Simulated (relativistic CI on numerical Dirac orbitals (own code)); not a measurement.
# Judd-Ofelt analysis for Cm6+

Method of calculation: Dirac-Coulomb-Breit CI, orbitals from a KLI potential per configuration, model QED, valence Slater integrals scaled by 0.7 (own radial code, finite nucleus).

Configuration 5f⁴ alone, in intermediate coupling. Take Ω₂ = 7.97, Ω₄ = 4.29, Ω₆ = 3.35 (10⁻²⁰ cm²) and refractive index n = 1.89 as given. A_ED = 64π⁴e²ν³ n(n² + 2)²/[27h(2J + 1)] Σ Ω_λ |U^λ|², in Gaussian units with ν in cm⁻¹, and A_MD is n³ times the free-ion magnetic-dipole rate; a dash marks a rate that is forbidden or under 2 % of the level's free-ion decay.

Emitting level ³G4 at 15435 cm⁻¹ (radiative decay alone: multiphonon quenching in a host is left out, and the level can lie too high or too low):

| To | ν (cm⁻¹) | U² squared | U⁴ squared | U⁶ squared | Free-ion A(M1) (s⁻¹) |
| --- | --- | --- | --- | --- | --- |
| ⁵I4 | 15435 | 0.0307 | 0.1170 | 0.1875 | 29.7 |
| ⁵I5 | 7947 | 0.0774 | 0.2164 | 0.0074 | 2.62 |
| ³F2 | 4733 | 0.1520 | 0.0920 | 0.0016 | - |
| ⁵I6 | 2547 | 0.1457 | 0.0468 | 0.0585 | - |

(1) Give the rates, branching ratios and the radiative lifetime.

## Answers

(1) The rates are:

| To | λ (nm) | A_ED (s⁻¹) | A_MD (s⁻¹) | β (%) |
| --- | --- | --- | --- | --- |
| ⁵I4 | 648 | 2650 | 200 | 84.2 |
| ⁵I5 | 1258 | 413 | 17.7 | 12.7 |
| ³F2 | 2113 | 89.6 | 0 | 2.6 |
| ⁵I6 | 3926 | 13.5 | 0 | 0.4 |

τ_rad = 2.96e-04 s. Computed level positions enter as ν³, so measured ones would change the rates. For the strongest line (648 nm) and an assumed effective width Δλ = 13 nm (300 cm⁻¹), the Füchtbauer-Ladenburg formula σ = λ⁴A/(8πcn²Δλ) gives a peak emission cross-section of 1.5 × 10⁻²⁰ cm².

The calculation behind this took 0.16 s of wall time on one thread (processor not recorded).
